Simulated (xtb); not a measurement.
xtb input (GFN2-xTB):

```bash
xtb mol.xyz --gfn 2 --ohess tight --chrg -1 --uhf 0
```
mol.xyz:
```
9

O      2.19036240     0.53338224    -0.77031986
C      0.83557771     0.72890509    -0.45998810
C      0.07477248     1.79920209    -0.58412165
C     -1.28183540     1.46315519    -0.10474687
C     -1.57328509     0.19936183     0.35794143
Se    -0.11026392    -0.90609188     0.33373793
H      2.48807797    -0.14041439    -0.22144475
H     -2.03587799     2.26095072    -0.14020751
H     -2.49800110    -0.09259510     0.78228106
```

End of the output:

```
normal termination of xtb
       4    225.47    -0.57087 ( 99.76%)    -0.61030 (  0.24%)    -0.57096
       5    255.56    -0.50444 ( 99.85%)    -0.57320 (  0.15%)    -0.50454
       6    278.21    -0.46054 ( 99.90%)    -0.54805 (  0.10%)    -0.46063
   ------------------------------------------------------------------------

   temp. (K)  partition function   enthalpy   heat capacity  entropy
                                   cal/mol     cal/K/mol   cal/K/mol   J/K/mol
 298.15  VIB   57.4                 2788.169     16.973     16.866
         ROT  0.409E+06              888.752      2.981     28.658
         INT  0.235E+08             3676.921     19.953     45.525
         TR   0.171E+28             1481.254      4.968     40.828
         TOT                        5158.1750    24.9216    86.3527   361.2998

       T/K    H(0)-H(T)+PV         H(T)/Eh          T*S/Eh         G(T)/Eh
   ------------------------------------------------------------------------
    298.15    0.822008E-02    0.616584E-01    0.410290E-01    0.206295E-01
   ------------------------------------------------------------------------

         :::::::::::::::::::::::::::::::::::::::::::::::::::::
         ::                  THERMODYNAMIC                  ::
         :::::::::::::::::::::::::::::::::::::::::::::::::::::
         :: total free energy         -17.462919167803 Eh   ::
         ::.................................................::
         :: total energy              -17.483548643854 Eh   ::
         :: zero point energy           0.053438367448 Eh   ::
         :: G(RRHO) w/o ZPVE           -0.032808891397 Eh   ::
         :: G(RRHO) contrib.            0.020629476051 Eh   ::
         :::::::::::::::::::::::::::::::::::::::::::::::::::::

optimized geometry written to: xtbopt.xyz

           -------------------------------------------------
          | TOTAL ENERGY              -17.483548643854 Eh   |
          | TOTAL ENTHALPY            -17.421890201242 Eh   |
          | TOTAL FREE ENERGY         -17.462919167803 Eh   |
          | GRADIENT NORM               0.000520473407 Eh/α |
          | HOMO-LUMO GAP               3.012252751610 eV   |
           -------------------------------------------------

------------------------------------------------------------------------
------------------------------------------------------------------------
 total:
 SCF:
 ANC optimizer:
 analytical hessian:
```

It need not be the lowest isomer of its formula. Whether it binds its extra electron was not tested at this geometry.
